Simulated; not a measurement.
A nudged elastic band was laid between two geometries of CH$_{6}$ClFN$_{2}$Si (12 atoms, charge 0, multiplicity 1).

All numbers below come from RKS PBE-D4/def2-SVP.

```json
{
 "movable images": "9",
 "climbing image": "yes",
 "spring": "5.0 eV/Å²",
 "optimiser": "quadratic models (default)",
 "start path": "through a guess of the saddle point",
 "force threshold": "0.05 eV/Å",
 "iteration limit": "49",
 "end points": "relaxed"
}
```

Image 0:

```xyz
12
Properties=species:S:1:pos:R:3
N -0.593 -1.645 -0.431
C -0.652 -0.683 0.593
F -1.769 0.238 0.466
Si 0.876 0.460 0.507
N 0.653 1.255 -1.017
Cl 0.864 1.698 2.202
H -1.402 -2.276 -0.461
H -0.434 -1.226 -1.355
H -0.791 -1.176 1.579
H 2.199 -0.239 0.501
H 1.392 1.848 -1.402
H -0.266 1.692 -1.147
```

Image 10:

```xyz
12
Properties=species:S:1:pos:R:3
N -1.419 -0.826 -0.363
C -0.169 -1.073 0.247
F -0.248 -1.733 1.514
Si 0.748 0.583 0.502
N 1.159 1.179 -1.066
Cl -0.619 1.775 1.588
H -2.002 -0.197 0.205
H -1.947 -1.680 -0.577
H 0.434 -1.743 -0.407
H 1.986 0.485 1.333
H 1.737 2.016 -1.167
H 0.418 1.158 -1.774
```

Problem. Which bonds break or form, and what moves?

Solution. No bond is made or broken. The dihedral H8–N1–C2–Si4 goes from -52 to 177°.

Problem. What energy profile does the band end with?

Solution. The run converged. The highest image is number 5 of 0 to 10, 10.7 kcal/mol above the first end and 11.2 kcal/mol above the last; the last end lies 0.5 kcal/mol below the first. A vibrational analysis at the climbing image gives one clearly imaginary mode, 254i cm⁻¹: a first-order saddle point.

```json
{"image": "0", "path coordinate (Å)": "0.00", "energy (kcal/mol)": "0.0", "dihedral H8–N1–C2–Si4 (°)": "-52"}
{"image": "1", "path coordinate (Å)": "0.91", "energy (kcal/mol)": "0.9", "dihedral H8–N1–C2–Si4 (°)": "-51"}
{"image": "2", "path coordinate (Å)": "1.83", "energy (kcal/mol)": "3.8", "dihedral H8–N1–C2–Si4 (°)": "-43"}
{"image": "3", "path coordinate (Å)": "2.74", "energy (kcal/mol)": "8.5", "dihedral H8–N1–C2–Si4 (°)": "23"}
{"image": "4", "path coordinate (Å)": "3.66", "energy (kcal/mol)": "9.7", "dihedral H8–N1–C2–Si4 (°)": "57"}
{"image": "5", "path coordinate (Å)": "4.57", "energy (kcal/mol)": "10.7", "dihedral H8–N1–C2–Si4 (°)": "97"}
{"image": "6", "path coordinate (Å)": "5.13", "energy (kcal/mol)": "9.1", "dihedral H8–N1–C2–Si4 (°)": "121"}
{"image": "7", "path coordinate (Å)": "5.69", "energy (kcal/mol)": "4.5", "dihedral H8–N1–C2–Si4 (°)": "144"}
{"image": "8", "path coordinate (Å)": "6.26", "energy (kcal/mol)": "1.1", "dihedral H8–N1–C2–Si4 (°)": "164"}
{"image": "9", "path coordinate (Å)": "6.82", "energy (kcal/mol)": "-0.2", "dihedral H8–N1–C2–Si4 (°)": "173"}
{"image": "10", "path coordinate (Å)": "7.38", "energy (kcal/mol)": "-0.5", "dihedral H8–N1–C2–Si4 (°)": "177"}
```

Problem. What is the geometry of the highest image?

Solution. 
```xyz
12
Properties=species:S:1:pos:R:3
N -1.309 -0.712 -0.568
C -0.381 -0.904 0.551
F -1.124 -0.964 1.724
Si 0.822 0.602 0.591
N 1.055 0.984 -1.080
Cl -0.077 2.096 1.756
H -2.203 -1.150 -0.303
H -0.967 -1.237 -1.383
H 0.195 -1.866 0.485
H 2.150 0.305 1.219
H 1.737 1.694 -1.357
H 0.178 1.096 -1.602
```

Problem. What are the harmonic wavenumbers there?

Solution. 254i, 50, 113, 182, 224, 276, 361, 383, 467, 501, 544, 621, 711, 814, 853, 866, 898, 965, 1064, 1201, 1261, 1311, 1473, 1534, 2179, 2842, 3396, 3457, 3489, 3567 cm⁻¹.

The run took 6.9 min on 2 threads of Arm Neoverse V1, on a shared host, peak memory 0.18 GiB.
